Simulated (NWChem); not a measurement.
Molecule: CH₄AlF₃O; SMILES of its parts CO.[F][Al]([F])[F]

```xyz
10

Al    -0.0618     0.6083     0.0163
F      1.4735     1.1622    -0.3252
F     -0.8414     1.2722     1.3175
F     -1.0139     0.1412    -1.2663
C     -0.0167    -2.3361    -0.0544
O      0.5689    -1.1540     0.5641
H      0.1596    -2.3276    -1.1313
H     -1.0851    -2.2786     0.1433
H      0.4108    -3.2223     0.4176
H      1.5340    -1.1328     0.4316
```
Atoms are numbered in this order, from 1.

Coordinates come from a B3LYP/6-31G* (spherical d) optimisation.

Problem. Give the principal values of the shielding tensors (ppm) of Al1, F2, F3, F4, C5 from BHandHLYP/pcSseg-1, GIAO (NWChem), with their diamagnetic and paramagnetic parts as GIAO splits them.

Solution. 
```csv
atom,σ11,σ22,σ33,isotropic,diamagnetic,paramagnetic
Al1,469.1,553.6,568.2,530.3,791.7,-261.4
F2,349.9,360.9,464.6,391.8,471.2,-79.4
F3,355.7,358.9,458.8,391.2,470.8,-79.6
F4,351.3,383.9,455.7,397.0,470.5,-73.6
C5,94.6,102.0,180.7,125.7,246.4,-120.7
```
